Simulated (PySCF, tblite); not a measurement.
Isomers of C3H9ClOSi3, one GFN2-xTB conformer each. Single-point energies are computed at PBE0/pcSseg-1 (PySCF, gas phase, no added dispersion term), electronic only.

Question: Rank them by PBE0/pcSseg-1 energy, lowest first (kcal/mol).
A. `[CH2:1]=[C:2]1[SiH2:3][SiH2:4][O:5][SiH2:6][C@H:7]1[Cl:8]` with C1–C2–Si3–Si4 -128°, C2–Si3–Si4–O5 -1°, Si3–Si4–O5–Si6 -19°, Si4–O5–Si6–C7 0°
B. `[CH2:1]=[C:2]1[SiH2:3][O:4][Si@@:5]1([CH3:6])[SiH2:7][Cl:8]` with O4–Si5–Si7–Cl8 -164°
C. `C=C1[SiH2]O[SiH2][Si@]1(C)Cl`

Answer: C (0.0), B (15.4), A (42.9).

GFN2-xTB itself gives, in the same order: 0.0, 19.8, 15.8. Both levels put the same isomer lowest; measured from each level's own lowest isomer, the values differ by up to 27.1 kcal/mol (C=C1[SiH2][SiH2]O[SiH2][C@H]1Cl: 15.8 against 42.9).

Question: Which frontier levels, dipoles and rotational constants go with these structures?

Answer: 
| SMILES | HOMO (eV, PBE0/pcSseg-1) | LUMO (eV) | dipole (D) | A, B, C (MHz) |
| --- | --- | --- | --- | --- |
| C=C1[SiH2]O[SiH2][Si@]1(C)Cl | -7.59 | -1.42 | 1.81 | 1324, 837.5, 672.6 |
| C=C1[SiH2]O[Si@@]1(C)[SiH2]Cl | -7.56 | -1.14 | 2.15 | 1740, 572.5, 556.8 |
| C=C1[SiH2][SiH2]O[SiH2][C@H]1Cl | -7.33 | -1.06 | 1.70 | 1124, 1026, 847.2 |

Question: What happens when harmonic zero-point energies from GFN2-xTB frequencies are added?

Answer: 
```json
{"SMILES": "C=C1[SiH2]O[SiH2][Si@]1(C)Cl", "ZPE (kcal/mol)": "67.8", "electronic (kcal/mol)": "0.0", "with ZPE (kcal/mol)": "0.0"}
{"SMILES": "C=C1[SiH2]O[Si@@]1(C)[SiH2]Cl", "ZPE (kcal/mol)": "67.2", "electronic (kcal/mol)": "15.4", "with ZPE (kcal/mol)": "14.8"}
{"SMILES": "C=C1[SiH2][SiH2]O[SiH2][C@H]1Cl", "ZPE (kcal/mol)": "65.1", "electronic (kcal/mol)": "42.9", "with ZPE (kcal/mol)": "40.2"}
```

The zero-point energies span 2.7 kcal/mol. The order is unchanged.

Wall time of the runs with 17 atoms in the input: PBE0/pcSseg-1 NMR shielding in PySCF (3 runs), 52 to 87 s each. They ran on one thread of various Arm Neoverse and Intel Xeon processors. The times give a sense of scale. The hosts were shared with other jobs, which can slow a run.
